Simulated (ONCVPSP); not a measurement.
# Cm (Z = 96), ONCV: configuration errors across variants

Cm (Z = 96), optimised norm-conserving Vanderbilt (ONCV), made with ONCVPSP 4.0.1 (Wu-Cohen, scalar-relativistic). Core [Xe] 4f14 5d10, reference 5f7 6s2 6p6 6d1 7s2. Waves: 6s+7s: rc 2.60 bohr, ncon 4, nbas 8, qcut 4.2 1/bohr, 2 projectors; 6p: rc 1.65 bohr, ncon 4, nbas 7, qcut 4.4 1/bohr, 2 projectors, debl 3.1 Ha; 6d: rc 2.85 bohr, ncon 5, nbas 8, qcut 2.8 1/bohr, 1 projector; 5f: rc 1.10 bohr, ncon 4, nbas 9, qcut 8.7 1/bohr, 2 projectors, debl 3.6 Ha. Local part: polynomial inside 1.05 bohr (lpopt 4, dvloc0 2 Ha). Core correction: Teter function, fcfact 2.5, rcfact 1.2.

All-electron excitation energies from the reference (eV): (1) 5f7 6s2 6p6 6d1 7s1 7.175; (2) 5f7 6s2 6p6 6d1 7s0 19.933; (3) 5f6 6s2 6p6 6d1 7s2 12.549.

1 further variants failed, have other tests or too few solved ones, and are left out.

A true bound ghost makes a file unfit for plane-wave use even where its test errors are small: the radial tests pick states by their node count and pass the ghost by.

Errors AE − PS in meV (a dash: test not solved or not reliable):

| change | (1) | (2) | (3) | bound ghosts | GHOST(+) flags above zero |
| --- | --- | --- | --- | --- | --- |
| base | -21 | -55 | -32 | s | p |
| f: rc 1.04; local potential polynomial inside 1.04 bohr (lpopt 4, dvloc0 2 Ha) | -7.2 | -26 | +14 | s | p |
| f: rc 1.18 | -22 | -56 | -22 | s | p |
| f: rc 1.3 | -24 | -60 | -6.2 | s | p |
| f: rc 1.44 | -26 | -64 | +17 | s | p |
| f: rc 1.56 | -26 | -66 | +42 | s | p |

Problem. Give the same row for: f: rc 0.74; local potential polynomial inside 0.74 bohr (lpopt 4, dvloc0 2 Ha).

Solution. -5.2, -17, +73; bound ghosts: s, p, d, f; GHOST(+) flags above zero: s, f.

Cost: 7 timed runs behind this took 5.3 to 6 s of wall time each (median 5.6 s), on one thread (processor not recorded).
